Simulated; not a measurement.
One group Y is varied and pulled off as a radical: football cage [(HSn)11(YSn)O14(OH)6]2+, six-coordinate site. Gas-phase values, no solvent. Each species was relaxed from one start; no search for lower structures was made at this level. In the def2 sets, heavy atoms carry core potentials. Strings in code marks are SMILES.

Computed with PBE0-D3(BJ)/def2-SVP // PBE-D3(BJ)/def2-SVP. All candidates: charge +2, multiplicity 1.

* **LUMO**: -7.42 eV
* **HOMO**: -12.77 eV
* **HOMO–LUMO gap**: 5.36 eV

Problem. Which member has these values?
A. football cage [(HSn)11(2,2,2-trifluoroethylSn)O14(OH)6]2+, six-coordinate site
B. football cage [(HSn)11(ethylSn)O14(OH)6]2+, six-coordinate site
C. football cage [(HSn)11(but-3-enylSn)O14(OH)6]2+, six-coordinate site
D. football cage [(HSn)11(methylSn)O14(OH)6]2+, six-coordinate site

Solution. B, football cage [(HSn)11(ethylSn)O14(OH)6]2+, six-coordinate site. The others give football cage [(HSn)11(2,2,2-trifluoroethylSn)O14(OH)6]2+, six-coordinate site: -7.53 eV, -13.43 eV, 5.90 eV; football cage [(HSn)11(methylSn)O14(OH)6]2+, six-coordinate site: -7.45 eV, -13.21 eV, 5.76 eV; football cage [(HSn)11(but-3-enylSn)O14(OH)6]2+, six-coordinate site: -7.42 eV, -11.30 eV, 3.88 eV
